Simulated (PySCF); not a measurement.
OSr, singlet, at a GFN2-xTB geometry (such geometries of metal compounds can be far from the true shape) (core potentials on Sr).

PySCF was given this input:
```python
from pyscf import gto, scf, dft
from pyscf.prop import polarizability

mol = gto.Mole()
mol.atom = '''
    Sr   -0.000000   -0.000000   -0.347963
    O     0.000000    0.000000    1.652826
'''
mol.basis = 'def2-svp'
mol.ecp = {'Sr': 'def2-svp'}
mol.charge = 0
mol.spin = 0
mol.verbose = 4
mol.build()

mf = dft.RKS(mol)
mf.xc = 'pbe'
mf.kernel()
alpha = mf.Polarizability().polarizability()[2, 2]
print('alpha_zz =', alpha)
```

**Question.** Give the Mulliken (on the basis functions themselves) charges in atom order at the level PySCF with PBE/def2-SVP, polarisability.

**Answer.** Sr1 0.50, O2 -0.50

**Question.** What total energy does PBE/def2-SVP, polarisability give?

**Answer.** -105.764295 Ha

**Question.** Predict the number of basis functions from PBE/def2-SVP, polarisability.

**Answer.** 37

**Question.** What polarisability along z does PBE/def2-SVP, polarisability give?

**Answer.** 107.7 bohr³

**Question.** What is the computed HOMO energy (PBE/def2-SVP, polarisability)?

**Answer.** -3.72 eV

**Question.** What HOMO-LUMO gap does PBE/def2-SVP, polarisability give?

**Answer.** 1.26 eV
